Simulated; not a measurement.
All-electron atom: the hassium ion Hs20+ in [Xe] 4f14 5d10 5f(5/2: 6, 7/2: 2) 6s1 6p(1/2: 1, 3/2: 0) (not the ground configuration). All-electron calculation, Dirac Kohn-Sham, PBE, spin-unpolarised, spherical densities, finite nucleus; Fermi nuclear charge, rms radius 5.97 fm (estimated from 0.836 A^(1/3) + 0.57 fm). Program: a radial shooting solver on a logarithmic mesh with Libxc functionals.

Unscreened Slater integrals over Kohn-Sham orbitals (cm^-1). Large and small components are both included. Empty in this configuration: 6p3/2.

integral          value
F0(6p1/2,6p1/2)  208240
F0(6p1/2,5f7/2)  232800
G4(6p1/2,5f7/2)   47746
F0(6p1/2,5f5/2)  233810
G2(6p1/2,5f5/2)   57591
F0(6p1/2,6s1/2)  212220
G1(6p1/2,6s1/2)  147940
F0(6p1/2,6p3/2)  194680
G2(6p1/2,6p3/2)   93975
F0(5f7/2,5f7/2)  282150
F2(5f7/2,5f7/2)  146680
F4(5f7/2,5f7/2)   99299
F6(5f7/2,5f7/2)   74461
F0(5f7/2,5f5/2)  284290
F2(5f7/2,5f5/2)  147640
F4(5f7/2,5f5/2)   99906
G2(5f7/2,5f5/2)  147180
G4(5f7/2,5f5/2)   99647
G6(5f7/2,5f5/2)   74718
F0(5f7/2,6s1/2)  239220
G3(5f7/2,6s1/2)   59463
F0(5f7/2,6p3/2)  212820
F2(5f7/2,6p3/2)   89494
G2(5f7/2,6p3/2)   35874
G4(5f7/2,6p3/2)   31069
F0(5f5/2,5f5/2)  286490
F2(5f5/2,5f5/2)  148700
F4(5f5/2,5f5/2)  100620
F0(5f5/2,6s1/2)  240320
G3(5f5/2,6s1/2)   57535
F0(5f5/2,6p3/2)  213580
F2(5f5/2,6p3/2)   88646
G2(5f5/2,6p3/2)   34376
G4(5f5/2,6p3/2)   30012
F0(6s1/2,6s1/2)  216560
F0(6s1/2,6p3/2)  197620
G1(6s1/2,6p3/2)  113040
F0(6p3/2,6p3/2)  184510
F2(6p3/2,6p3/2)  101240

Timing: the calculation behind this took 0.2 s of wall time on one thread (processor not recorded).
